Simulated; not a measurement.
Results of a calculation; reference values are marked as such.
Species: neutral cerium. Configuration: [Xe] 4f1 5d1 6s2 (the NIST ground configuration).

Level of theory: scalar-relativistic Kohn-Sham, PBE, spin-polarised, spherical densities, finite nucleus; open shells are filled with parallel spins first (spin-orbit coupling, left out, can overturn this in heavy ions); Fermi nuclear charge, rms radius 4.8771 fm (a radial shooting solver on a logarithmic mesh with Libxc functionals).

Energy parts (eV):
part                      energy
total                 -241094.27
kinetic                255513.51
electron-nucleus      -583984.94
Hartree                 93069.91
exchange-correlation    -5692.75

Orbitals (lengths in bohr, moments of r in powers of bohr; <r^-3> diverges for s and p1/2):
orbital,occ.,eigenvalue (eV),<r^-3>,<1/r>,<r^2>
1s down,1,-40266.40,-,63.34,0.0008209
1s up,1,-40266.40,-,63.34,0.0008209
2s up,1,-6447.341,-,14.60,0.01306
2s down,1,-6447.313,-,14.60,0.01306
2p up,3,-5774.551,7972,13.83,0.01041
2p down,3,-5774.530,7972,13.83,0.01041
3s up,1,-1388.410,-,5.300,0.08872
3s down,1,-1388.150,-,5.300,0.08869
3p up,3,-1174.403,1595,5.018,0.08874
3p down,3,-1174.143,1596,5.019,0.08872
3d up,5,-870.3086,218.6,4.760,0.07582
3d down,5,-870.0946,218.7,4.760,0.07578
4s up,1,-281.2359,-,2.211,0.4582
4s down,1,-280.4630,-,2.211,0.4580
4p up,3,-211.3757,343.6,2.039,0.5176
4p down,3,-210.5966,343.6,2.039,0.5174
4d up,5,-110.8059,38.69,1.778,0.6423
4d down,5,-110.0147,38.70,1.778,0.6421
5s up,1,-40.9051,-,0.8720,2.587
5s down,1,-40.1230,-,0.8719,2.587
5p up,3,-23.5466,49.89,0.7432,3.508
5p down,3,-22.7703,49.84,0.7429,3.515
4f up,1,-5.7110,4.236,1.208,1.622
4f down,0,-4.9071,4.234,1.207,1.639
6s up,1,-3.8983,-,0.2927,20.90
6s down,1,-3.5371,-,0.2839,22.13
5d up,1,-3.3265,2.452,0.4541,10.19
5d down,0,-2.7038,2.311,0.4412,11.12
6p up,0,-1.4278,3.454,0.2144,38.80
6p down,0,-1.2391,3.010,0.2049,42.46

The highest occupied level is 5d up at -3.326 eV. The configuration is held as typed, so some empty levels lie below it. The density falls to 0.001 e/bohr^3 at r = 5.43 bohr. Summed over all electrons, <r^2> = 93.08 bohr^2, which gives a Langevin (diamagnetic) susceptibility term of -73.7 x 10^-6 cm^3/mol. The electron density at the nucleus is 3.977e+05 e/bohr^3 (large components only).

Timing: the run behind this took 0.39 s on one thread of Arm Neoverse N1. The host was shared with other jobs, which can slow a run.
